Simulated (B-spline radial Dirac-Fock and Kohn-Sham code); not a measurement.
**The N5-O23O23 Auger spectrum of Rn⁴⁺**

System: Rn⁴⁺, [Xe] 4f14 5d10 6s2 6p2.

Level of theory: Dirac-Fock energy differences between relaxed states, corrected for Breit and QED terms; a radial atomic solver. The two-hole levels come from diagonalising the Coulomb interaction among the jj configurations; intensities are independent-particle Coulomb rates. Kinetic energies are from the vacuum level. The model has no electron correlation. Open outer shells are spectators and are not coupled to the holes.

| kinetic energy (eV) | J | leading jj holes (weight) | leading LS term (weight) | intensity (%) |
| --- | --- | --- | --- | --- |
| 136.9 | 0 | O2O2 (1.00) | ³P0 (0.60) | 4.7 |
| 171.2 | 2 | O2O3 (1.00) | ¹D2 (0.71) | 73.8 |
| 173.7 | 1 | O2O3 (1.00) | ³P1 (1.00) | 1.1 |
| 201.3 | 0 | O3O3 (1.00) | ¹S0 (0.60) | 0.2 |
| 205.9 | 2 | O3O3 (1.00) | ³P2 (0.71) | 20.2 |

The strongest line, by its leading LS label ¹D2, lies at 171.2 eV. The mean weight of the leading component is 1.00 in jj and 0.73 in LS coupling, so jj labels describe these levels better.

Run: 75 s of CPU time on 1 thread of Intel(R) Xeon(R) Platinum 8375C CPU @ 2.90GHz (shared host), peak memory 0.65 GiB.

Values without a named source are computed, but for edge energies of neutral atoms, which are taken from tables.
